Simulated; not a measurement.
All-electron atom: Rh in [Kr] 4d8 5s1 (the NIST ground configuration). Calculated with a radial shooting solver on a logarithmic mesh with Libxc functionals: Dirac Kohn-Sham, PBE, spin-unpolarised, spherical densities, finite nucleus; open shells are shared between the two j in proportion to 2j + 1; Fermi nuclear charge, rms radius 4.4945 fm.

Normalised radial functions P(r) = r R(r) (large component), r in bohr:

r           4s1/2    4d3/2
0.003112   0.1095   0.0000
0.004833   0.1524   0.0001
0.007503   0.2015   0.0003
0.01156    0.2432   0.0011
0.01795    0.2502   0.0036
0.02786    0.1732   0.0111
0.04327   -0.0294   0.0326
0.06718   -0.3073   0.0861
0.1035    -0.4122   0.1916
0.1607    -0.0393   0.3406
0.2495     0.5689   0.4104
0.3874     0.4069   0.1894
0.6015    -0.6717  -0.3414
0.9265    -1.1711  -0.7866
1.439     -0.6150  -0.7830
2.234     -0.1174  -0.4816
3.468     -0.0066  -0.2008
5.385     -0.0001  -0.0520
8.295     0.0000  -0.0069

4s1/2: eigenvalue -82.446 eV, 3 radial nodes at r = 0.0411, 0.165, 0.466 bohr, <r> = 0.980 bohr, 90 % of the charge inside 1.43 bohr. 4d3/2: eigenvalue -6.179 eV, 1 radial node at r = 0.462 bohr, <r> = 1.58 bohr, 90 % of the charge inside 2.58 bohr.

Time and hardware: the run behind this took 0.17 s (wall time) on one thread (processor not recorded).
